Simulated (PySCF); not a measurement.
**Calibrating a computed vertical ionisation energy**

Computed at ωB97X-D3(BJ)/ma-def2-TZVP // PBE0-D3(BJ)/def2-SVP with PySCF (density fitting, grid level 2). The prefix ma- adds one diffuse s and one diffuse p function on all atoms but H.

| molecule | computed / eV | measured / eV |
| --- | --- | --- |
| 1-aminopiperidine, `NN1CCCCC1` (C5H12N2) | 8.46 | 8.63 |
| N-ethylmethylamine, `CCNC` (C3H9N) | 8.69 | 8.15 |
| aziridine, `C1CN1` (C2H5N) | 9.85 | 9.85 |
| trans-crotononitrile, `C/C=C/C#N` (C4H5N) | 10.20 | 10.23 |
| ethanimine, `CC=N` (C2H5N) | 10.26 | 10.20 |
| acrylonitrile, `C=CC#N` (C3H3N) | 10.86 | ? |
| `C#CC#N` (C3HN) | 11.54 | 11.75 |
| isobutyronitrile, `CC(C)C#N` (C4H7N) | 11.78 | 11.74 |

Problem. Fit a straight line to the complete rows and predict the measured value of acrylonitrile, `C=CC#N` (C3H3N).

Solution. measured = -0.779 + 1.074·computed (7 points, rms 0.21 eV, correlation 0.986). At 10.86 this gives 10.88 eV; the measured value is 11.01 eV, so the fit is off by 0.13.

Measured values: NIST Chemistry WebBook, evaluated or the median of agreeing entries.

N-ethylmethylamine: the gap is larger than usual, and may come from another state, site, conformer or species, from an onset or band maximum that doesn't mark the energy named, from the functional or basis, or from an outlying measurement.

(acrylonitrile) Hardware: 1 thread of Intel Xeon Platinum 8259CL @ 2.50GHz, shared with other jobs. Command: `OMP_NUM_THREADS=1 python redox_run.py task.json out`. Structures, frequencies and single points: 4.9 min.
